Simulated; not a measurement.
(H2Al-mu-OMe)2 (C2H10Al2O2), 16 atoms. Hardware: 4 threads of AMD EPYC 9R45 on a shared host.

Correlated methods freeze 14 core orbitals.

(1) How many basis functions does each of these runs have, and roughly what does it cost? PBE-D4/def2-SVP, charge 0 singlet, relaxation, 19 steps; PBE0-D4/def2-TZVP, charge 0 singlet, energy, from earlier orbitals; r2SCAN-D4/def2-TZVP, charge 0 triplet at the geometry of the charge 0 singlet, energy, from earlier orbitals; ωB97M-V/def2-TZVP, charge 0 singlet, energy, from earlier orbitals; PBE-D4/def2-TZVP, charge 0 singlet, energy and forces, from earlier orbitals; PBE0-D4/def2-SVP, charge 0 singlet, energy, from earlier orbitals; PBE0-D4/def2-TZVPD, charge 0 singlet, energy, from earlier orbitals; PBE0-D4/def2-TZVPD, charge -1 doublet at the geometry of the charge 0 singlet, energy; RPA@PBE/def2-TZVP, charge 0 singlet, energy, from earlier orbitals; revPBE-D4/def2-TZVPD, charge 0 singlet, energy, from earlier orbitals; B3LYP-D4/6-31G, charge 0 singlet, energy; HF/6-31G, charge 0 singlet, energy.

## Answers

(1) Other jobs shared the machine, so times can vary by a factor of up to 3. A dash marks memory too small to be measured apart from the calling script's.

```tsv
run	functions	fitting or Cholesky vectors	wall time	peak host memory (GiB)
HF/6-31G, charge 0 singlet, energy	82	1000	0.2 s	–
B3LYP-D4/6-31G, charge 0 singlet, energy	82	1000	0.55 s	–
PBE0-D4/def2-SVP, charge 0 singlet, energy, from earlier orbitals	142	1634	0.75 s	–
PBE-D4/def2-TZVP, charge 0 singlet, energy and forces, from earlier orbitals	258	1620	1.3 s	–
PBE0-D4/def2-TZVP, charge 0 singlet, energy, from earlier orbitals	258	1660	1.4 s	0.81
revPBE-D4/def2-TZVPD, charge 0 singlet, energy, from earlier orbitals	330	1754	1.5 s	0.61
PBE0-D4/def2-TZVPD, charge 0 singlet, energy, from earlier orbitals	330	1814	2.3 s	1.2
RPA@PBE/def2-TZVP, charge 0 singlet, energy, from earlier orbitals	258	1758	2.5 s	0.72
ωB97M-V/def2-TZVP, charge 0 singlet, energy, from earlier orbitals	258	1620	3.8 s	1
r2SCAN-D4/def2-TZVP, charge 0 triplet at the geometry of the charge 0 singlet, energy, from earlier orbitals	258	1620	9 s	1
PBE-D4/def2-SVP, charge 0 singlet, relaxation, 19 steps	142	1568	9.5 s	–
PBE0-D4/def2-TZVPD, charge -1 doublet at the geometry of the charge 0 singlet, energy	330	1814	10 s	1.4
```
